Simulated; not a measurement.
Q: These are the eigenvalues of the occupied orbitals of an atom or ion with whole-number occupations (hartree). Calculated with a radial shooting solver on a logarithmic mesh with Libxc functionals: scalar-relativistic Kohn-Sham, PBEsol, spin-unpolarised, spherical densities, point nucleus.

| orbital | eigenvalue |
|---|---|
| 1s | -5260.351 |
| 2s | -1022.108 |
| 2p | -820.7302 |
| 3s | -269.9344 |
| 3p | -215.1692 |
| 3d | -174.1444 |
| 4s | -77.08812 |
| 4p | -59.28296 |
| 4d | -43.65356 |
| 4f | -27.85320 |
| 5s | -23.00041 |
| 5p | -17.24282 |
| 5d | -11.80495 |
| 6s | -8.37431 |
| 5f | -6.65909 |
| 6p | -6.65607 |

Which element is it, and in what charge state? The configuration may be excited.

A: Z = 100, fermium, charge +11: Fm11+ in [Hg] 5f7 6p2. The list shows which subshells hold electrons but not how many an open one holds; the 1s level, -5260.4 hartree, gives Z - s = 102.6 by -(Z - s)^2/2, which with screening and relativity narrows Z to a few neighbours, and the depths of the outer levels then fix element, charge and occupations together.

Run time: the calculation behind this needed 0.14 s on one thread (processor not recorded).
